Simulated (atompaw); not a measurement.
# Reading a pseudo-wave (U)

Columns: radius, all-electron u(r) and pseudo u(r) of the 5d shell (level -99.00 eV) of uranium in the configuration [Xe] 4f14 5d10 5f3 6s2 6p6 6d1 7s2 7p0; LDA (PW92), scalar-relativistic, PAW (atompaw) scheme, atompaw 4.2.0.5.

| r (bohr) | all-electron | pseudo |
| --- | --- | --- |
| 0.115 | 0.3743 | 0.0064 |
| 0.231 | -0.5980 | 0.0406 |
| 0.346 | -0.4903 | 0.0994 |
| 0.462 | 0.2259 | 0.1844 |
| 0.577 | 0.8401 | 0.3222 |
| 0.692 | 1.1645 | 0.5037 |
| 0.808 | 1.2419 | 0.6476 |
| 0.923 | 1.1666 | 0.7348 |
| 1.038 | 1.0191 | 0.8480 |
| 1.154 | 0.8486 | 0.8441 |
| 1.269 | 0.6860 | 0.6860 |
| 1.385 | 0.5415 | 0.5415 |
| 1.500 | 0.4216 | 0.4216 |
| 1.615 | 0.3244 | 0.3244 |
| 1.731 | 0.2467 | 0.2467 |
| 1.846 | 0.1868 | 0.1868 |
| 1.962 | 0.1403 | 0.1403 |
| 2.077 | 0.1052 | 0.1052 |
| 2.192 | 0.0786 | 0.0786 |
| 2.308 | 0.0584 | 0.0584 |
| 2.423 | 0.0434 | 0.0434 |
| 2.538 | 0.0322 | 0.0322 |
| 2.654 | 0.0238 | 0.0238 |
| 2.769 | 0.0176 | 0.0176 |
| 2.885 | 0.0130 | 0.0130 |
| 3.000 | 0.0096 | 0.0096 |

Question: How many radial nodes do the two functions have?

Answer: The all-electron 5d function has n − l − 1 = 2; the pseudo-wave has 0, since the states of the same l below it are removed with the core.

Question: At about which radius was the pseudo-wave matched?

Answer: 1.20 bohr, where the columns begin to agree (steps of 0.12 bohr).

Question: Where does each function peak?

Answer: Outermost all-electron maximum near 0.81 bohr, pseudo maximum near 1.04 bohr (to the table’s step).

Question: Is the pseudo-wave norm-conserving?

Answer: No, it belongs to a PAW set: the norm inside the radius is not constrained, and the difference is carried by the augmentation charge.

Time and hardware: the atompaw run behind this took 14 s on one thread (processor not recorded).
